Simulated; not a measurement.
**One elementary step**

Start structure (SiNH$_{6}$Cl$_{2}$F, singlet), relaxed at PBE0-D4/def2-TZVP:

Si1  (-0.842, -0.689, -0.314)
H2  (0.209, -0.307, -1.299)
Cl3  (-2.232, -1.373, -1.748)
Cl4  (-0.502, -2.457, 0.710)
H5  (-1.700, 0.320, 0.337)
H6  (0.848, 1.126, 0.813)
N7  (0.641, 0.165, 1.073)
H8  (0.711, 1.333, -1.525)
F9  (1.071, 2.094, -1.128)
H10  (1.509, -0.360, 1.058)
H11  (0.289, 0.148, 2.024)
(Å)

The step: SiH₂Cl₂ ([Cl][SiH2][Cl]) + NH₃ + HF → SiNH₃Cl₂ ([NH2][SiH]([Cl])[Cl]) + HF + H₂; bonds formed: H2–H8, H6–F9; dative contacts that become bonds: Si1–N7; bonds broken: Si1–H2, H6–N7, H8–F9. Computed with an electronic-structure code (basis: def2-TZVPP and def2-QZVPP); correlated methods freeze the cores. Extrapolation: Hartree–Fock as exp(−7.88 √X), correlation as X^−2.97. Energies below are by CCSD(T) at an estimated basis limit (MP2 extrapolated from triple and quadruple zeta, plus CCSD(T) − MP2 in triple zeta).

Problem. What are the electronic barrier and the energy of the step, from the start structure to the end structure? (Judge from chemistry; the value comes from the calculation.)

Solution. Computed: Barrier 1.138 eV; step energy -0.482 eV (downhill); reverse barrier, their difference, 1.620 eV. Barrier and step energy count from the start structure, the reverse barrier from the end structure.

The saddle point: One imaginary mode of 945i cm⁻¹.
| pair | start (Å) | saddle (Å) | end (Å) |
| --- | --- | --- | --- |
| Si1–N7 | 2.20 | 1.84 | 1.73 |
| H2–H8 | 1.73 | 0.92 | 0.75 |
| H6–F9 | 2.18 | 1.32 | 0.95 |
| Si1–H2 | 1.49 | 1.83 | 3.92 |
| H6–N7 | 1.02 | 1.13 | 1.73 |
| H8–F9 | 0.93 | 1.27 | 2.52 |

Zero-point energy (harmonic, PBE0-D4): ZPE is 1.943 eV at the start and 1.820 eV at the saddle, so the barrier goes from 1.138 to 1.014 eV.

T1 diagnostic: at most 0.011.

Labels in which every atom is bracketed show which atoms are joined, not bond orders.

For scale, one of the runs: CCSD(T)/def2-TZVPP, 272 basis functions, launched by `dft run in.yaml --threads 8 --pin off --events-out ev --progress --plain --max-ram 19148MiB`. The run took 3.1 min on 8 CPU threads of an Arm Neoverse V1 (shared host), with 7 GiB of host memory at its peak.
